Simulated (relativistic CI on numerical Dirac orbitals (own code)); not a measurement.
## One change at a time: Cf26+

Base calculation: Dirac-Coulomb-Breit CI, KLI orbitals optimised for each configuration, model QED (radiative potential, 1s self-energy scaled to tabulated hydrogen-like ionisation energies), unscaled Slater integrals.

Configuration list (outside the closed core [Kr] 4d10 4f14): 5s²5p⁶5d⁴, 5s²5p⁶5d³5f, 5s²5p⁵5d⁵, 5s²5p⁶5d³6s, 5s²5p⁶5d³5g, 5s5p⁶5d⁵, 5s²5p⁶5d³6p, 5s²5p⁶5d²5f6s, 5s5p⁶5d⁴5f, 5s²5p⁶5d²6s6p, 5s²5p⁶5d³6d, 5s²5p⁶5d²6s², 5s²5p⁶5d5f6s², 5s²5p⁶5d5g6s², 5s²5p⁶5d6s²6p, 5p⁶5d⁶, 5p⁵5d⁷. Double excitations out of closed p, d and f shells are left out; levels of such configurations are missing from the list, as are those of other unlisted configurations, and high levels can miss mixing partners.

Variants: (1) configuration mixing switched off. Shifts of the energy above 5s²5p⁶5d⁴ ³P0, in cm⁻¹, for the lowest level and the first level of each name with at least 55 % of one term (blank where a level changes its place among those of its configuration and J or its character, or is not in the variant):

```
        Level    Base   Δ(1)
5s²5p⁶5d⁴ ³P0       0      0
5s²5p⁶5d⁴ ⁵D1  110840   -480
5s²5p⁶5d⁴ ⁵D0  241145     +9
5s²5p⁶5d⁴ ³H5  262702   +179
5s²5p⁶5d⁴ ³G5  397645   +579
5s²5p⁶5d⁴ ¹S0  434614  +3883
5s²5p⁶5d⁴ ¹G4  451875  +1588
```

At this charge energies of transitions that change n are usually good to better than 1 %, and those within a shell (Δn = 0) to a few per cent. Terms inside the open d or f shell come out 10 to 20 % too wide with unscaled integrals.

Ionisation energy from the two ground configurations alone: base 744.731 eV. The NIST ASD value (theoretical) is 744 eV.

LS names give the leading component of a level, which can be under half, so a name can repeat, a term be missing and a line seem to break the LS rules.

Run times: of two timed runs behind this, the shorter took 1.9 s of wall time and the longer 2 s, on one thread of Intel Xeon 6975P-C (Granite Rapids). The hosts were shared, so the times are rough.
